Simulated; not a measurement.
Results of a calculation; reference values are marked as such.
Species: Be. Configuration: [He] 2s2.

Level of theory: non-relativistic Kohn-Sham, revPBE, spin-polarised, spherical densities, point nucleus (a radial shooting solver on a logarithmic mesh with Libxc functionals).

Energy parts (eV):
total: -399.038
kinetic: 397.088
electron-nucleus: -916.329
Hartree: 195.231
exchange-correlation: -75.028

Orbitals (lengths in bohr, moments of r in powers of bohr; r(max) is where P^2 peaks):
[
 {"orbital": "1s", "occ.": "2", "eigenvalue (eV)": "-106.3276", "r(max)": "0.2659", "<r>": "0.4198"},
 {"orbital": "2s", "occ.": "2", "eigenvalue (eV)": "-5.6135", "r(max)": "2.051", "<r>": "2.604"},
 {"orbital": "2p", "occ.": "0", "eigenvalue (eV)": "-1.9942", "r(max)": "2.312", "<r>": "3.259"}
]

The highest occupied level is 2s at -5.613 eV. The density falls to 0.001 e/bohr^3 at r = 4.12 bohr.

Time and hardware: the run behind this took 0.11 s on one thread (processor not recorded).
